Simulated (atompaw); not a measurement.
PBE PAW (atompaw) dataset for Ra (Z = 88), scalar-relativistic all-electron reference.

atompaw 4.2.0.5 input, output lines left out:

```
Ra 88
GGA-PBE scalarrelativistic loggrid 2001 logderivrange -5 5 251
7 7 6 4 0 0
7 0 0
7 1 0
6 2 0
0 0 0
c
c
c
c
c
v
v
c
c
c
c
v
v
c
c
c
v
c
2
3.34 2.44 2.28 3.34
n
n
y
3.8
n
custom rrkj gramschmidtortho sinc
bessel
3.06
3.34
3.34
3.34
3.34
3.34
```

- Cutoffs needed: 8 Ry and 12 Ry (the cutoffs (Ry, on a coarse ladder) from which the occupation-weighted sum of valence levels, in a spherical-Bessel basis at the reference potential, stays within 10 and 1 mRy of its value at 400 Ry)
- Ghost test: no extra level below or beside the all-electron valence levels (s, p, d, f tested) (spherical-Bessel basis up to 400 Ry, 20 bohr box)
- Lowest eigenvalue of the overlap operator: 0.02 (p channel)
- Overlap eigenvalues printed by atompaw (projector basis): 0.0435, 0.386, 0.396, 8.64, 16.3, 78.8
- Share of each valence orbital outside the PAW sphere: 6s 1 %, 7s 69 %, 6p 5 %, 7p 88 %, 6d 39 %

Timing: the atompaw run behind this took 6.9 s of wall time on one thread (processor not recorded).
